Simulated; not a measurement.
A set of 12 reactions (substitution), with CCSD(T)/CBS values in kJ/mol:

```csv
reaction,ΔE
`[SiH3]/C=C/C[SiH3]` + HI → `[SiH3]/C=C/I` + `C[SiH3]`,3.4
`CC(C)[O][InH][NH2]` + `[OH][Ge][Cl]` → `CC(C)[O][Ge][Cl]` + `[NH2][InH][OH]`,0.9
`C=C[Si@@H](O)O[Si@@H](C)O` + `CSCO` → `COCSC` + `C=C[SiH](O)O[SiH2]O`,95.2
`CCCCC(C)C` + CH₃NH₂ → `CCCCNC` + `CCC`,27.5
`CSC(O)[SiH3]` + `C1=CN1` → `CN1C=C1` + `OC([SiH3])S`,20.9
`C[O][Ge][S]C` + `OB(O)Br` → `COB(O)Br` + `C[O][Ge][SH]`,42.5
`[CH3][Ge][Cl]` + `BC(=O)O` → `BC(=O)OC` + `[Cl][GeH]`,90.6
`CC(=O)[O][GeH3]` + `CC(=O)O` → `CC(=O)OC(C)=O` + `[OH][GeH3]`,67.8
`CCCCC(C)C` + `C=CCN[SiH3]` → `C=CCN([SiH3])C(C)C` + `CCCC`,27.5
`BCC(Cl)Br` + `N=C[SeH]` → `BC/N=C/[SeH]` + `ClCBr`,35.3
`BN(C)CC` + `[O]=[W](=[O])([OH])[F]` → `C[O][W](=[O])(=[O])[F]` + `BNCC`,15.8
`C=C(C)C=S` + `[NH2][InH2]` → `S=C[NH][InH2]` + `C=CC`,-25.7
```

Program: an electronic-structure code. Geometries: PBE0-D4/def2-TZVP. ΔE: electronic, gas phase. CCSD(T)/CBS adds triple-zeta CCSD(T) − MP2 to the extrapolated MP2 energy (def2 sets, frozen cores). This one scheme is used for every species. Double bonds are as drawn, so ΔE can hold a change between cis and trans. Functionals use def2-TZVPP. B3LYP here is the variant with VWN-RPA as its local correlation; programs differ in this. Elements past krypton have def2 core potentials. For Br, Ge, I, In, Se, W outer-core shells are correlated without core-valence functions, which leaves a few kJ/mol of doubt a bond. Scalar relativity is left out up to krypton. One conformer a species, not always the lowest.

**Question.** Give the mean, mean absolute and largest difference (level minus CCSD(T)/CBS, kJ/mol) for: PBE-D4, r2SCAN-D4, B3LYP-D4, ωB97X-V, ωB97M-V, B2PLYP, r2SCAN, PBE0, B3LYP, HF/def2-TZVPP, CCSD/def2-TZVPP, HF/def2-QZVPP, HF/CBS(def2), CCSD/CBS(def2). (Best estimate.)

**Answer.** The program gave:
| level | mean | mean absolute | largest |
| --- | --- | --- | --- |
| PBE-D4 | -3.1 | 3.6 | -8.9 |
| r2SCAN-D4 | -1.9 | 2.9 | -8.8 |
| B3LYP-D4 | -5.4 | 5.9 | -9.2 |
| ωB97X-V | -3.2 | 4.8 | -9.5 |
| ωB97M-V | -1.2 | 2.9 | -6.5 |
| B2PLYP | -3.7 | 4.0 | -8.9 |
| r2SCAN | -2.0 | 2.9 | -9.6 |
| PBE0 | -1.7 | 4.4 | -11.4 |
| B3LYP | -5.7 | 6.8 | -13.7 |
| HF/def2-TZVPP | -6.7 | 11.2 | -21.1 |
| CCSD/def2-TZVPP | -1.7 | 3.1 | 6.1 |
| HF/def2-QZVPP | -7.0 | 11.3 | -21.3 |
| HF/CBS(def2) | -7.0 | 11.3 | -21.3 |
| CCSD/CBS(def2) | -0.2 | 1.3 | -2.9 |

The largest T1 diagnostic in the set is 0.023, for `[O]=[W](=[O])([OH])[F]` (customary mark 0.02).

CCSD(T)/CBS is a level of theory with its own doubt, and the functionals carry their triple-zeta basis error, so these figures describe this set and don't rank the functionals.

Wall-clock times of runs on species here (2 to 23 atoms): PBE-D4/def2-TZVPP single point (47 runs), 0.4 to 13 s each on 2 to 4 threads, plus one NVIDIA H100 GPU for 8 of the runs; B97M-V/def2-TZVPP single point (38 runs), 0.9 to 23 s each on 2 to 4 threads, plus one NVIDIA H100 GPU for 4 of the runs; wB97M-V/def2-TZVPP single point (47 runs), 1.2 to 30 s each on 2 to 4 threads, plus one NVIDIA H100 GPU for 8 of the runs; PBE0-D4/def2-TZVP vibrational analysis (36 runs), 3.6 s to 17 min each on 2 to 4 threads, plus one NVIDIA H100 GPU for 2 of the runs. They ran on various AMD EPYC, Arm Neoverse and Intel Xeon processors (where recorded). Some hosts and some GPUs were shared, so the times are rough. The program was a development build.
